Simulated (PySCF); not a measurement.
C₃H₅FOSi, SMILES FC[Si@@H](O)C#C.

Geometry: PBE0-D3(BJ)/def2-SVP. The structure was generated by enumeration; whether it is a known compound was not checked. The values are those of a single conformer.

Two levels are set side by side: TDA-PBE/def2-SVPD (PySCF) and TDA-B3LYP/def2-SVPD (PySCF). Vertical, same geometry. The lowest singlet is HOMO→LUMO 97 % with PBE and HOMO→LUMO 84 % with the other functional; states are paired by order. Differences are taken from unrounded values.

```
quantity                               TDA-B3LYP
-------------------------------------  ---------
lowest singlet excitation (eV)              5.69
lowest triplet excitation (TDA) (eV)        4.85
first bright state (f over 0.05) (eV)       7.30
its oscillator strength                     0.18
```

### Question
What does TDA-PBE give, and how far is it from TDA-B3LYP? (The exact figures need the calculation; the answer reports its results.)

### Answer

| quantity | TDA-PBE | TDA-PBE minus TDA-B3LYP |
|---|---|---|
| lowest singlet excitation (eV) | 5.34 | -0.35 |
| lowest triplet excitation (TDA) (eV) | 4.79 | -0.06 |
| first bright state (f over 0.05) (eV) | 6.45 | -0.85 |
| its oscillator strength | 0.08 | -0.10 |

Functionals without exact exchange tend to place singlet excitations lower, as here. Differences between two approximate levels are no errors against the true value.

Rough cost on one machine, each run with all the roots and properties that it gave: TDA-B3LYP against TDA-PBE about 2 times.
